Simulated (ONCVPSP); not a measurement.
Configuration tests for Lr (ONCV)

| Quantity | Value |
| --- | --- |
| Element | Lr |
| Generator | ONCVPSP 4.0.1 |
| Type | optimised norm-conserving Vanderbilt (ONCV) |
| Functional | PBE |
| Relativity | scalar-relativistic |
| Frozen core | [Rn] |
| Valence charge | 17 |
| Reference configuration | 5f13 6d1 7s2 7p1 |
| Partial waves | 7s: rc 2.70 bohr, ncon 3, nbas 6, qcut 2.3 1/bohr, 2 projectors, debl 0.4 Ha; 7p: rc 3.30 bohr, ncon 4, nbas 8, qcut 2.8 1/bohr, 2 projectors, debl 1.3 Ha; 6d: rc 3.20 bohr, ncon 4, nbas 9, qcut 5.9 1/bohr, 3 projectors, debl 3.2 Ha; 5f: rc 1.05 bohr, ncon 3, nbas 7, qcut 18.9 1/bohr, 3 projectors, debl 2.1 Ha |
| Local potential | polynomial inside 0.95 bohr (lpopt 3, dvloc0 0 Ha) |
| Core correction | none |

Energies are relative to the spin-unpolarised reference configuration 5f13 6d1 7s2 7p1; without spin polarisation the order of configurations can differ from experiment.

```csv
valence configuration,charge,ΔE all-electron (eV),error AE − PS (meV)
5f14 6d0 7s2 7p1,0,-13.464,-460
5f14 6d0 7s2 7p0,+1,-9.600,-528
5f14 6d0 7s1 7p0,+2,5.216,-430
5f14 6d1 7s1 7p0,+1,-6.071,-740
```

Levels in the configuration 5f14 6d0 7s1 7p0:

```csv
level,all-electron (eV),pseudo (eV)
5f,-28.223,-27.115
7s,-18.278,-18.067
```

Note: ghosts flagged at negative energy: s at -427.8 eV, s at -64.6 eV, p at -267.0 eV; GHOST(+) flagged for p at 20.1 eV, d at 227.7 eV. A true bound ghost makes a file unfit for plane-wave use.

The ONCVPSP run behind this took 6.9 s on one thread (processor not recorded).
